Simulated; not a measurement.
## A rate constant, worked out

An elementary step of CH5BCl3N, closed shell (BCl₃ ([Cl][B]([Cl])[Cl]) + CH₅N ([CH3][NH2]) → CH₄BCl₂N ([CH3][NH][B]([Cl])[Cl]) + HCl; B–Cl, H–N broken or loosened, B–N, Cl–H formed or tightened). The start structure is the complex of the reactants, bound by 1.48 eV, and the electronic barrier above it is 1.505 eV by CCSD(T) at an estimated basis limit (MP2 extrapolated from triple and quadruple zeta, plus CCSD(T) − MP2 in triple zeta). Program: an electronic-structure code. Basis: def2-TZVPP and def2-QZVPP. Cores are frozen in the correlated methods. Extrapolation: Hartree–Fock as exp(−7.88 √X), correlation as X^−2.97. Harmonic wavenumbers at PBE0-D4/def2-TZVP, in cm⁻¹:

Start: 101, 165, 186, 212, 237, 293, 297, 380, 486, 680, 767, 812, 871, 1046, 1101, 1127, 1331, 1345, 1445, 1490, 1504, 1622, 3088, 3179, 3195, 3470, 3536.

Saddle: 735i, 88, 111, 148, 177, 204, 262, 376, 429, 525, 644, 803, 993, 1026, 1132, 1155, 1194, 1371, 1421, 1461, 1491, 1503, 1601, 3078, 3163, 3176, 3551.

(1) Work out the transition-state-theory rate constant at 500 K from these numbers alone (harmonic vibrations; rotation, path degeneracy and anharmonicity left out), and the Wigner tunnelling factor. Use 1 cm⁻¹ = 1.2398 × 10⁻⁴ eV and k_B = 8.617 × 10⁻⁵ eV/K.

T1 diagnostic: at most 0.012.

Results:

(1) Zero-point energies, half the sums: start 33966/2 cm⁻¹ = 2.1056 eV; saddle, real modes only, 31083/2 cm⁻¹ = 1.9269 eV.
Barrier with zero-point energy: 1.505 + 1.9269 − 2.1056 = 1.3263 eV.
k_BT = 0.04309 eV, so the barrier is 30.78 k_BT.
Vibrational partition functions from the zero-point level, ln q = −Σ ln(1 − exp(−hν/k_BT)): start 7.213, saddle 7.812.
k = (k_BT/h) exp(ln q‡ − ln q) exp(−E0/k_BT), with log₁₀(k_BT/h in s⁻¹) = 13.02: log₁₀ k = 13.02 + (0.599 − 30.78)/2.3026 = -0.09, so k ≈ 8 × 10^(-1) s⁻¹.
Wigner factor: 1 + (hν‡/k_BT)²/24 = 1 + (2.12)²/24 = 1.19. A change of 1 kcal/mol (0.043 eV) in the barrier would change k by a factor of 2.7 at this temperature.

The step is the kind of exchange with an N–H group that builds nitride films in atomic layer and chemical vapour deposition.

Labels in which every atom is bracketed show which atoms are joined, not bond orders.

For scale, one of the runs: CCSD(T)/def2-TZVPP, 289 basis functions, launched by `dft run in.yaml --threads 8 --pin off --events-out ev --progress --plain --max-ram 19148MiB`. Hardware: 8 CPU threads of an Arm Neoverse V2, shared host. Wall time 3 min; peak host memory 8.8 GiB.
